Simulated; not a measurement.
`C#C[SiH](F)F`. Total charge 0; spin multiplicity 1.

```xyz
7

C     0.3821   -0.6271   -1.8294
C     0.1620   -0.2374   -0.7106
Si   -0.2382    0.3135    0.9637
F     0.8365   -0.2647    1.9702
F    -0.1496    1.8917    1.0251
H     0.5835   -0.9690   -2.8195
H    -1.5763   -0.1071    1.4004
```

Problem. Give the diagnostics of a CCSD(T)/def2-TZVPP run (frozen core, the Gaussian-basis code of the program). (Best estimate.)

Solution. The program gave: T1 = 0.0126, largest single amplitude 0.016, largest double 0.059, (T) share of the correlation energy 3.6 %, 9 CCSD cycles. The RHF solution is stable towards an unrestricted one. T1 lies under the customary mark of 0.02 for closed shells.
